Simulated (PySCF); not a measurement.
# Heteronuclear NMR

Atoms are numbered as in `[N:1]#[C:2][CH2:3][CH2:4][O:5][C:6]1=[CH:7][SiH2:8][CH:9]=[CH:10]1` (H(Xn): hydrogen on atom n).

- structure optimised with GFN2-xTB
- shielding tensors at PBE0/pcSseg-1 (GIAO)
- program: PySCF 2.14.0 with density-fitted response routines
- a single conformation, averaged over atoms made equivalent by symmetry, fast rotation or ring inversion, in vacuum, non-relativistic Hamiltonian

Q: Predict the 29Si NMR data.

A: 
| atoms | environment | σ (ppm) | δ (ppm) |
| --- | --- | --- | --- |
| Si8 | silicon bonded to 2 C, 2 H, in a 5-membered ring | 391.6 | -41.9 |

Shieldings were converted by a linear fit to measured shifts: 29Si (scatter 8.9 ppm rms, 25.8 ppm with the 6 outliers that the fit left out vs TMS, solution or neat liquid). Occasional misses reach two or three times the rms, and more in compound classes unlike the fitted ones.

On a 400 MHz spectrometer 29Si resonates near 79.5 MHz, so 1 ppm is 79.5 Hz.

Q: What are the 15N shifts?

A: 
| atoms | environment | σ (ppm) | δ (ppm) |
| --- | --- | --- | --- |
| N1 | nitrile nitrogen | -36.2 | -114.7 |

Shieldings were converted by a linear fit to measured shifts: 15N: δ = -148.07 − 0.921σ (rms 6.3 ppm, 71 shifts vs CH3NO2, solution or neat liquid). Occasional misses reach two or three times the rms, and more in compound classes unlike the fitted ones.

On a 600 MHz spectrometer 15N resonates near 60.8 MHz, so 1 ppm is 60.8 Hz.

Q: What are the 17O shifts?

A: 
| atoms | environment | σ (ppm) | δ (ppm) |
| --- | --- | --- | --- |
| O5 | ether oxygen | 180.8 | 102.0 |

Shieldings were converted by a linear fit to measured shifts: 17O (scatter 10.7 ppm rms, 12.2 ppm with the 3 outliers that the fit left out vs liquid water, solution or neat liquid). Occasional misses reach two or three times the rms, and more in compound classes unlike the fitted ones.

On a 400 MHz spectrometer 17O resonates near 54.2 MHz, so 1 ppm is 54.2 Hz.

Cost: the PBE0/pcSseg-1 NMR shielding run behind this (19 atoms in its input) took 63 s of wall time on one thread of Arm Neoverse V1, with a peak memory of 1 GiB. The host was shared, so the time is rough.
